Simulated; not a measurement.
Species: Rf+. Configuration: [Rn] 5f14 6d1 7s2. Calculated with a radial shooting solver on a logarithmic mesh with Libxc functionals: scalar-relativistic Kohn-Sham, PBE, spin-polarised, spherical densities, finite nucleus; open shells are filled with parallel spins first (spin-orbit coupling, left out, can overturn this in heavy ions); Fermi nuclear charge, rms radius 5.95 fm (estimated from 0.836 A^(1/3) + 0.57 fm).

Normalised radial functions P(r) = r R(r), r in bohr:

| r | 5f down | 7s down | 6d up |
|---|---|---|---|
| 0.002095 | 0.0000 | 0.0485 | 0.0001 |
| 0.002908 | 0.0000 | 0.0528 | 0.0002 |
| 0.004005 | 0.0000 | 0.0538 | 0.0005 |
| 0.005559 | 0.0000 | 0.0492 | 0.0011 |
| 0.007717 | 0.0001 | 0.0359 | 0.0026 |
| 0.01063 | 0.0004 | 0.0123 | 0.0057 |
| 0.01475 | 0.0013 | -0.0219 | 0.0124 |
| 0.02048 | 0.0039 | -0.0583 | 0.0257 |
| 0.0282 | 0.0112 | -0.0779 | 0.0489 |
| 0.03915 | 0.0310 | -0.0570 | 0.0850 |
| 0.05435 | 0.0789 | 0.0148 | 0.1259 |
| 0.07485 | 0.1753 | 0.0939 | 0.1432 |
| 0.1039 | 0.3405 | 0.0907 | 0.0920 |
| 0.1442 | 0.5332 | -0.0400 | -0.0468 |
| 0.1986 | 0.6085 | -0.1483 | -0.1816 |
| 0.2757 | 0.3708 | -0.0318 | -0.1457 |
| 0.3828 | -0.2232 | 0.1877 | 0.1037 |
| 0.5271 | -0.8539 | 0.1185 | 0.2958 |
| 0.7318 | -1.1289 | -0.2140 | 0.1516 |
| 1.016 | -0.9481 | -0.2991 | -0.2516 |
| 1.399 | -0.5880 | 0.0446 | -0.5885 |
| 1.942 | -0.2729 | 0.4962 | -0.6927 |
| 2.696 | -0.0945 | 0.6679 | -0.5764 |
| 3.713 | -0.0237 | 0.5075 | -0.3593 |
| 5.154 | -0.0034 | 0.2277 | -0.1535 |
| 7.154 | -0.0002 | 0.0551 | -0.0402 |
| 9.853 | 0.0000 | 0.0063 | -0.0056 |
| 13.68 | 0.0000 | 0.0002 | -0.0003 |

5f down: eigenvalue -25.850 eV, 1 radial node at r = 0.344 bohr, <r> = 0.938 bohr, 90 % of the charge inside 1.47 bohr. 7s down: eigenvalue -12.167 eV, 6 radial nodes at r = 0.0121, 0.0514, 0.133, 0.288, 0.597, 1.36 bohr, <r> = 3.05 bohr, 90 % of the charge inside 4.42 bohr. 6d up: eigenvalue -9.660 eV, 3 radial nodes at r = 0.131, 0.340, 0.837 bohr, <r> = 2.44 bohr, 90 % of the charge inside 3.79 bohr.

Timing: the run behind this took 0.39 s (wall time) on one thread (processor not recorded).
